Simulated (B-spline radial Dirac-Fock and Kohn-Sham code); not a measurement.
# Rf: scattering cross sections and density moments

System: neutral rutherfordium, 1s2 2s2 2p6 3s2 3p6 3d10 4s2 4p6 4d10 4f14 5s2 5p6 5d10 5f14 6s2 6p6 6d2 7s1 7p1 (an excited configuration).

Model: relativistic Hartree-Fock (Dirac-Fock) wave functions, averaged over the configuration. Program: a radial B-spline solver.

```
Sum of ⟨r⟩                          : 61.32 bohr
Sum of ⟨r²⟩                         : 106.2 bohr²
Sum of ⟨1/r⟩                        : 995.95 per bohr
Langevin diamagnetic susceptibility : -84.1 × 10⁻⁶ cm³/mol
Lamb shielding (α²/3)Σ⟨1/r⟩         : 17680 ppm
```

Coherent scattering is the Thomson cross section weighted by f₀², without anomalous dispersion; incoherent scattering is Klein-Nishina weighted by S. The Lamb formula is the non-relativistic shielding expression. Electron correlation is left out.

```
hν (keV)  coherent (b)  incoherent (b)  incoherent per electron (b)
       5          4660           10.36                       0.0996
  8.0478          3415           15.44                        0.148
      10          2863           18.19                        0.175
 17.4793          1667           26.27                        0.253
      20          1433           28.30                        0.272
      50         417.0           39.24                        0.377
     200         42.62           38.33                        0.369
    1000         2.182           21.65                        0.208
```

Incoherent scattering overtakes coherent scattering between 200 and 1000 keV.

Values without a named source are computed, but for edge energies of neutral atoms, which are taken from tables.
